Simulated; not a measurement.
Polarisabilities and homonuclear dispersion coefficients (atomic units). Method: scalar-relativistic Kohn-Sham, LB94 model potential, spin-polarised, spherical densities, finite nucleus; open shells are filled with parallel spins first (spin-orbit coupling, left out, can overturn this in heavy ions); Fermi nuclear charge, rms radius of each element as measured or else 0.836 A^(1/3) + 0.57 fm; computed with a radial shooting solver on a logarithmic mesh with Libxc functionals. Response by self-consistent Sternheimer equations with the Hartree and adiabatic LDA kernel, the relativistic mass of each level held fixed and spin-orbit coupling left out. For heavy and open-shell atoms this level of theory can miss by tens of per cent. "Uncoupled" leaves out the induced potential. Quadrupole and octupole values are given only where no p, d or f shell is open.

[
 {"species": "Co", "configuration": "[Ar] 3d7 4s2", "alpha1 (bohr^3)": "39.65", "alpha1, uncoupled": "70.91", "alpha2 (bohr^5)": "-", "alpha3 (bohr^7)": "-", "C6": "294.4", "C8": "-", "recommended alpha1": "55 +/- 4"},
 {"species": "Ru3+", "configuration": "[Kr] 4d5", "alpha1 (bohr^3)": "5.172", "alpha1, uncoupled": "7.482", "alpha2 (bohr^5)": "-", "alpha3 (bohr^7)": "-", "C6": "24.01", "C8": "-", "recommended alpha1": "-"},
 {"species": "Te+", "configuration": "[Kr] 4d10 5s2 5p3", "alpha1 (bohr^3)": "21.80", "alpha1, uncoupled": "34.94", "alpha2 (bohr^5)": "-", "alpha3 (bohr^7)": "-", "C6": "182.3", "C8": "-", "recommended alpha1": "-"},
 {"species": "As2+", "configuration": "[Ar] 3d10 4s2 4p1", "alpha1 (bohr^3)": "9.112", "alpha1, uncoupled": "14.74", "alpha2 (bohr^5)": "-", "alpha3 (bohr^7)": "-", "C6": "38.32", "C8": "-", "recommended alpha1": "-"},
 {"species": "O3+", "configuration": "[He] 2s2 2p1", "alpha1 (bohr^3)": "1.362", "alpha1, uncoupled": "2.302", "alpha2 (bohr^5)": "-", "alpha3 (bohr^7)": "-", "C6": "1.233", "C8": "-", "recommended alpha1": "-"},
 {"species": "In", "configuration": "[Kr] 4d10 5s2 5p1", "alpha1 (bohr^3)": "50.82", "alpha1, uncoupled": "76.74", "alpha2 (bohr^5)": "-", "alpha3 (bohr^7)": "-", "C6": "467.2", "C8": "-", "recommended alpha1": "65 +/- 4"},
 {"species": "No", "configuration": "[Rn] 5f14 7s2", "alpha1 (bohr^3)": "72.83", "alpha1, uncoupled": "125.0", "alpha2 (bohr^5)": "1213", "alpha3 (bohr^7)": "19240", "C6": "859.6", "C8": "65850", "recommended alpha1": "110 +/- 6"},
 {"species": "Rh2+", "configuration": "[Kr] 4d7", "alpha1 (bohr^3)": "7.210", "alpha1, uncoupled": "10.85", "alpha2 (bohr^5)": "-", "alpha3 (bohr^7)": "-", "C6": "38.57", "C8": "-", "recommended alpha1": "-"},
 {"species": "N+", "configuration": "[He] 2s2 2p2", "alpha1 (bohr^3)": "3.827", "alpha1, uncoupled": "5.548", "alpha2 (bohr^5)": "-", "alpha3 (bohr^7)": "-", "C6": "8.067", "C8": "-", "recommended alpha1": "-"},
 {"species": "Hs", "configuration": "[Rn] 5f14 6d6 7s2", "alpha1 (bohr^3)": "38.68", "alpha1, uncoupled": "81.27", "alpha2 (bohr^5)": "-", "alpha3 (bohr^7)": "-", "C6": "469.1", "C8": "-", "recommended alpha1": "36 +/- 4"}
]

Recommended values: Schwerdtfeger and Nagle, table of static dipole polarisabilities (2023 update), measured or computed.

Cost: 10 timed runs behind this took 0.48 to 5.4 s of wall time each (median 2.1 s), on one thread (processor not recorded).
